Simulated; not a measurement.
Reactions of `[CH3][Al]([CH3])[CH2]F`.

Computed with an electronic-structure code on PBE0-D4/def2-TZVP structures; ΔE is electronic, products minus reactants. CCSD(T)/CBS adds triple-zeta CCSD(T) − MP2 to the extrapolated MP2 energy (def2 sets, frozen cores). This one scheme is used for every species. DFT in def2-TZVPP. def2 core potentials past Kr. For Ge, I, Se outer-core shells are correlated without core-valence functions, which leaves a few kJ/mol of doubt a bond. Scalar relativity is left out up to krypton. Each species was taken in one conformer, which may not be the lowest. Close contacts that the SMILES don't draw, and that count in the energies: Cl···Al 2.55 Å in `[CH3][Al]([CH3])[O]BCl`.

| reaction | PBE-D4 (eV) | ωB97X-V (eV) | PBE0-D4 (eV) | CCSD(T)/CBS(def2) (eV) |
| --- | --- | --- | --- | --- |
| `[CH3][Al]([CH3])[CH2]F` + `[NH2][Al]([F])[Cl]` → `C[NH][Al]([F])[Cl]` + `[CH3][AlH][CH2]F` | 0.91 | 0.88 | 0.91 | 0.95 |
| `[CH3][Al]([CH3])[CH2]F` + `NC[SiH3]` → `FCNC[SiH3]` + `[CH3][AlH][CH3]` | -0.03 | -0.08 | -0.05 | -0.01 |
| `[CH3][Al]([CH3])[CH2]F` + `COBCl` → `[CH3][Al]([CH3])[O]BCl` + `CCF` | -2.53 | -2.60 | -2.60 | -2.69 |
| `[CH3][Al]([CH3])[CH2]F` + `[CH3][GeH]([OH])[SeH]` → `C[O][GeH]([CH3])[SeH]` + `[CH3][AlH][CH2]F` | 1.06 | 1.01 | 1.07 | 1.09 |
| `[CH3][Al]([CH3])[CH2]F` + `BSBC` → `[BH2][Al]([CH3])[CH3]` + `CBSCF` | 1.27 | 1.29 | 1.28 | 1.33 |
| `[CH3][Al]([CH3])[CH2]F` + `C[CH]([AlH2])CO` → `[CH3][Al]([OH])[CH2]F` + `CC[CH](C)[AlH2]` | -1.78 | -1.83 | -1.81 | -1.90 |
| `[CH3][Al]([CH3])[CH2]F` + `CNBO` → `CNBOCF` + `[CH3][AlH][CH3]` | 0.35 | 0.26 | 0.32 | 0.34 |
| `[CH3][Al]([CH3])[CH2]F` + H–F → `[CH3][Al]([CH3])[F]` + `CF` | -2.15 | -2.28 | -2.19 | -2.26 |
| `[CH3][Al]([CH3])[CH2]F` + `F[SiH](F)S` → `[CH3][Al]([CH3])[F]` + `FC[SiH](F)S` | -0.60 | -0.58 | -0.59 | -0.57 |
| `[CH3][Al]([CH3])[CH2]F` + `FCCI` → `CC(I)CF` + `[CH3][AlH][CH2]F` | 0.46 | 0.42 | 0.45 | 0.44 |

Largest T1 diagnostic: 0.013, for `BSBC`.

Wall times of runs on species here (2 to 16 atoms): PBE-D4/def2-TZVPP single point (27 runs), 0.2 to 12 s each on 2 to 4 threads, plus one NVIDIA H100 GPU for 2 of the runs; CCSD(T)/def2-TZVPP single point (27 runs), 0.25 s to 11 min each on 2 to 4 threads, plus one NVIDIA H100 GPU for 2 of the runs. They ran on various AMD EPYC, Arm Neoverse and Intel Xeon processors (where recorded). Some hosts and some GPUs were shared, and the program was a development build.
